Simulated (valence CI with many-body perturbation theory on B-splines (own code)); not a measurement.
## Cm89+: calculated level list

Calculated by relativistic CI+MBPT: five valence electrons over a frozen Dirac-Fock core [He], a basis of 9 s, 9 p, 8 d, 6 f, 3 g, 1 h functions for each j, with the one-electron correlation potential Σ1, the two-electron term Σ2, the three-electron term Σ3, Breit, model QED; selected CI, second order for the rest, scaled by the run's own slope (own B-spline code, finite nucleus).

No measured spectrum was set against this ion. As an estimate, large intervals hold to a few tenths of a per cent, small ones and those within an open d or f shell to about a per cent. Among the levels kept, up to 1900 cm⁻¹ of a level comes from second order outside the variational space, and about a tenth of that is noise between levels of different J, which matters for small intervals.

Levels 1 to 36 of 36, with energies above the lowest level, (2s^2 2p1/2^2 2p3/2) J=3/2. "Leading %" is the weight of the configuration and term that name the level; weights of strongly mixed levels are sums over their largest components and can fall short, so below about 35 % the name and the second component can differ from the true leading terms, or belong to a minority configuration. In the jj column 3d3/2^4 stands for four electrons in 3d with j = 3/2.

| No. | Configuration | Term | J | E (eV) | Leading % | Second component | g | Leading jj |
| --- | --- | --- | --- | --- | --- | --- | --- | --- |
| 1 | 2s²2p³ | ²P° | 3/2 | 0 | 50 | 28 % 2s²2p³ ²D° | 1.277 | 2s^2 2p1/2^2 2p3/2 (100 %) |
| 2 | 2s²2p³ | ⁴S° | 3/2 | 4882 | 56 | 44 % 2s²2p³ ²D° | 1.411 | 2s^2 2p1/2 2p3/2^2 (100 %) |
| 3 | 2s²2p³ | ²D° | 5/2 | 4902 | 100 |  | 1.132 | 2s^2 2p1/2 2p3/2^2 (100 %) |
| 4 | 2s²2p³ | ²P° | 1/2 | 4987 | 100 |  | 0.572 | 2s^2 2p1/2 2p3/2^2 (100 %) |
| 5 | 2s2p⁴ | ⁴P | 5/2 | 5419 | 68 | 32 % 2s2p⁴ ²D | 1.405 | 2s 2p1/2^2 2p3/2^2 (100 %) |
| 6 | 2s2p⁴ | ²S | 1/2 | 5575 | 66 | 24 % 2s2p⁴ ⁴P | 1.928 | 2s 2p1/2^2 2p3/2^2 (100 %) |
| 7 | 2s2p⁴ | ²P | 3/2 | 5577 | 54 | 34 % 2s2p⁴ ²D | 1.144 | 2s 2p1/2^2 2p3/2^2 (100 %) |
| 8 | 2s²2p³ | ²P° | 3/2 | 9890 | 50 | 28 % 2s²2p³ ²D° | 1.266 | 2s^2 2p3/2^3 (99 %) |
| 9 | 2s2p⁴ | ⁴P | 3/2 | 10349 | 87 | 9 % 2s2p⁴ ²D | 1.571 | 2s 2p1/2 2p3/2^3 (100 %) |
| 10 | 2s2p⁴ | ²D | 5/2 | 10392 | 68 | 32 % 2s2p⁴ ⁴P | 1.255 | 2s 2p1/2 2p3/2^3 (100 %) |
| 11 | 2s2p⁴ | ²P | 1/2 | 10502 | 66 | 34 % 2s2p⁴ ⁴P | 1.306 | 2s 2p1/2 2p3/2^3 (100 %) |
| 12 | 2s2p⁴ | ²D | 3/2 | 10504 | 57 | 42 % 2s2p⁴ ²P | 0.964 | 2s 2p1/2 2p3/2^3 (100 %) |
| 13 | 2p⁵ | ²P° | 3/2 | 11096 | 99 |  | 1.272 | 2p1/2^2 2p3/2^3 (99 %) |
| 14 | 2s²2p²3s | ⁴P | 1/2 | 14604 | 45 | 33 % 2s²2p²3s ²S | 1.968 | 2s^2 2p1/2^2 3s (100 %) |
| 15 | 2s²2p²3p | ²P° | 1/2 | 14768 | 48 | 37 % 2s²2p²3p ⁴D° | 0.627 | 2s^2 2p1/2^2 3p1/2 (100 %) |
| 16 | 2s2p⁴ | ⁴P | 1/2 | 15427 | 42 | 34 % 2s2p⁴ ²S | 1.882 | 2s 2p3/2^4 (100 %) |
| 17 | 2p⁵ | ²P° | 1/2 | 16029 | 100 |  | 0.572 | 2p1/2 2p3/2^4 (100 %) |
| 18 | 2s²2p²3p | ²P° | 3/2 | 16224 | 36 | 19 % 2s²2p²3p ⁴D° | 1.308 | 2s^2 2p1/2^2 3p3/2 (100 %) |
| 19 | 2s²2p²3d | ²D | 3/2 | 16345 | 44 | 32 % 2s²2p²3d ⁴F | 0.772 | 2s^2 2p1/2^2 3d3/2 (100 %) |
| 20 | 2s²2p²3d | ²D | 5/2 | 16688 | 38 | 18 % 2s²2p²3d ⁴D | 1.176 | 2s^2 2p1/2^2 3d5/2 (100 %) |
| 21 | 2s²2p²3s | ⁴P | 3/2 | 19522 | 88 | 10 % 2s²2p²3s ²P | 1.630 | 2s^2 2p1/2 2p3/2 3s (100 %) |
| 22 | 2s²2p²3s | ²P | 1/2 | 19536 | 67 | 33 % 2s²2p²3s ⁴P | 1.271 | 2s^2 2p1/2 2p3/2 3s (100 %) |
| 23 | 2s²2p²3s | ²D | 5/2 | 19539 | 66 | 34 % 2s²2p²3s ⁴P | 1.272 | 2s^2 2p1/2 2p3/2 3s (100 %) |
| 24 | 2s²2p²3s | ²D | 3/2 | 19550 | 64 | 35 % 2s²2p²3s ²P | 0.915 | 2s^2 2p1/2 2p3/2 3s (100 %) |
| 25 | 2s²2p²3p | ⁴P° | 1/2 | 19680 | 50 | 28 % 2s²2p²3p ⁴D° | 1.714 | 2s^2 2p1/2 2p3/2 3p1/2 (100 %) |
| 26 | 2s²2p²3p | ⁴D° | 3/2 | 19685 | 54 | 23 % 2s²2p²3p ²D° | 1.095 | 2s^2 2p1/2 2p3/2 3p1/2 (100 %) |
| 27 | 2s²2p²3p | ²F° | 5/2 | 19695 | 51 | 30 % 2s²2p²3p ²D° | 1.007 | 2s^2 2p1/2 2p3/2 3p1/2 (100 %) |
| 28 | 2s²2p²3p | ²P° | 3/2 | 19771 | 43 | 23 % 2s²2p²3p ²D° | 1.271 | 2s^2 2p1/2 2p3/2 3p1/2 (99 %) |
| 29 | 2s2p³3s | ⁴P° | 5/2 | 20003 | 49 | 24 % 2s2p³3s ⁶S° | 1.547 | 2s 2p1/2^2 2p3/2 3s (100 %) |
| 30 | 2s2p³3s | ²P° | 3/2 | 20047 | 36 | 22 % 2s2p³3s ⁴S° | 1.377 | 2s 2p1/2^2 2p3/2 3s (99 %) |
| 31 | 2s2p³3s | ²P° | 1/2 | 20143 | 44 | 29 % 2s2p³3s ⁴D° | 0.815 | 2s 2p1/2^2 2p3/2 3s (100 %) |
| 32 | 2s2p³3s | ²P° | 3/2 | 20159 | 40 | 20 % 2s2p³3s ⁴S° | 1.351 | 2s 2p1/2^2 2p3/2 3s (100 %) |
| 33 | 2s2p³3p | ²D | 5/2 | 20177 | 27 | 19 % 2s2p³3p ⁴D | 1.282 | 2s 2p1/2^2 2p3/2 3p1/2 (100 %) |
| 34 | 2s2p³3p | ⁴P | 3/2 | 20180 | 30 | 19 % 2s2p³3p ⁶P | 1.606 | 2s 2p1/2^2 2p3/2 3p1/2 (100 %) |
| 35 | 2s2p³3p | ²P | 1/2 | 20305 | 37 | 19 % 2s2p³3p ⁴P | 1.256 | 2s 2p1/2^2 2p3/2 3p1/2 (100 %) |
| 36 | 2s2p³3p | ²D | 3/2 | 20306 | 36 | 20 % 2s2p³3p ⁴F | 0.944 | 2s 2p1/2^2 2p3/2 3p1/2 (100 %) |

The ionisation energy to 2s²2p² ³P0 of the next ion comes out as 29136 eV (NIST: 29100 ± 300 eV (theoretical)). All 36 levels together are meant to be complete up to 20949 eV.

The run behind this needed 22 s of wall time on one thread of Arm Neoverse V2. The host was shared with other jobs, which can slow a run.
